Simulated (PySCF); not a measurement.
Trends in electronic spectra. Method used: TDDFT CAM-B3LYP/def2-SVPD, vertical, gas phase, core orbitals frozen in the response, def2 core potentials past Kr (PySCF 2.14.0, density-fitted response routines). Geometries: PBE0-D3(BJ)/def2-SVP; one conformer of each isolated species. Triplets are in the Tamm–Dancoff approximation. Atoms past krypton carry core potentials; spin–orbit coupling is left out. Ions are computed without counter-ions or solvent.

**Question.** Rank by computed lowest singlet excitation energy, lowest first.
A. `S=c1ccocc1`
B. `FC(F)(F)CBr`
C. `CC#[N+]C`
D. `CC[O][GaH2]`
E. `O=c1ccscc1`
F. `[OH][Au]<-[P](F)(F)F`
G. `CCC1=CCC(F)=C1`

**Answer.** A (2.54 eV), E (3.99 eV), G (5.04 eV), F (5.18 eV), D (5.49 eV), B (6.17 eV), C (7.55 eV).

```csv
SMILES,S1 (eV),LUMO (eV),α (au),T1 (eV),gap (eV),S1 mainly
S=c1ccocc1,2.54,-1.21,89.5,2.20,6.23,H→L (98%)
O=c1ccscc1,3.99,-0.65,80.6,3.22,7.57,H-1→L (96%)
CCC1=CCC(F)=C1,5.04,0.63,81.0,–,8.09,H→L (97%)
[OH][Au]<-[P](F)(F)F,5.18,-0.68,59.9,5.00,8.49,H→L (94%)
[H][Ga]([H])[O]CC,5.49,-0.37,59.6,5.14,8.95,H-1→L (76%)
FC(F)(F)CBr,6.17,0.24,48.9,5.46,10.18,H→L (93%)
CC#[N+]C,7.55,-4.80,39.9,6.39,12.27,H-1/H→L/L+1 (≥91%)
```

H and L stand for HOMO and LUMO; a dash means that no computed state gives the value. A slash joins orbitals within 0.01 eV of each other, whose weights are summed (≥ marks a lower bound).

- `S=c1ccocc1`: Löwdin shares by element: HOMO sulfur 78%, carbon 13% or more; LUMO carbon 47% or more, sulfur 29% (atoms not listed hold the other 24%).
- `O=c1ccscc1`: Löwdin shares by element: HOMO sulfur 31%, carbon 25% or more, oxygen 20% (atoms not listed hold the other 25%); LUMO carbon 49% or more, oxygen 20% (atoms not listed hold the other 31%).
- `CCC1=CCC(F)=C1`: Löwdin shares by element: HOMO carbon 79% or more (atoms not listed hold the other 21%); LUMO carbon 64% or more (atoms not listed hold the other 36%).
- `[OH][Au]<-[P](F)(F)F`: for S1 the Löwdin share of gold is 16% in HOMO and 42% in LUMO.
- `[H][Ga]([H])[O]CC`: Löwdin shares by element: HOMO oxygen 57%, carbon 23%, hydrogen 9% or more; LUMO gallium 62%, hydrogen 21% or more, oxygen 15%.
- `FC(F)(F)CBr`: Löwdin shares by element: HOMO bromine 84%, carbon 11% or more; LUMO bromine 64%, carbon 22% or more, fluorine 4% or more.
- `CC#[N+]C`: Löwdin shares by element: HOMO (one of a set within 0.03 eV) carbon 46%, nitrogen 28% (atoms not listed hold the other 26%); LUMO (one of a set within 0.03 eV) carbon 49% or more, nitrogen 32%, hydrogen 6% or more.

Time and hardware: 7 timed runs behind this (TDDFT CAM-B3LYP/def2-SVPD; inputs of 7 to 17 atoms) took 14 s to 1.9 min of wall time each (median 88 s), on one thread of various AMD EPYC and Arm Neoverse processors (where recorded). Some hosts were shared with other jobs, which can slow a run.
